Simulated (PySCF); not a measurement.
H2MoO4 (SMILES [O]=[Mo](=[O])([OH])[OH]), singlet, geometry from GFN2-xTB (such geometries of metal compounds can be far from the true shape) (core potentials on Mo).

Input for PySCF:
```python
from pyscf import gto, scf, dft

mol = gto.Mole()
mol.atom = '''
    Mo    0.04556687    0.00083011    0.00560237
    O     1.10220482    0.78882640   -0.97552653
    O     0.86074293   -0.75306665    1.21686762
    O    -0.81590576   -1.20963679   -0.94058850
    H    -1.09733612   -1.94764307   -1.49061800
    O    -1.06225200    1.17542170    0.70967220
    H    -1.49479228    1.90042130    1.17192022
'''
mol.basis = 'def2-svp'
mol.ecp = {'Mo': 'def2-svp'}
mol.verbose = 4
mol.build()

mf = dft.RKS(mol)
mf.xc = 'pbe0'
mf = mf.density_fit(auxbasis='def2-universal-jkfit')
mf.kernel()
```

Q: Estimate the dipole moment that DF-PBE0/def2-SVP run with PySCF returns for this input.

A: 3.95 D

Q: Give the nuclear repulsion energy at the level DF-PBE0/def2-SVP.

A: 233.9210 Eh

Q: Give the Mulliken (on the basis functions themselves) charges in atom order at the level DF-PBE0/def2-SVP.

A: Mo1 1.26, O2 -0.39, O3 -0.39, O4 -0.47, H5 0.23, O6 -0.47, H7 0.23

Q: Estimate the HOMO-LUMO gap that DF-PBE0/def2-SVP returns for this input.

A: 7.55 eV

Q: Predict the total energy from DF-PBE0/def2-SVP.

A: -369.8701 Eh

Q: Give the number of basis functions at the level DF-PBE0/def2-SVP.

A: 97

Q: Roughly what does it cost on one core?

A: around 11 core-seconds (rough).
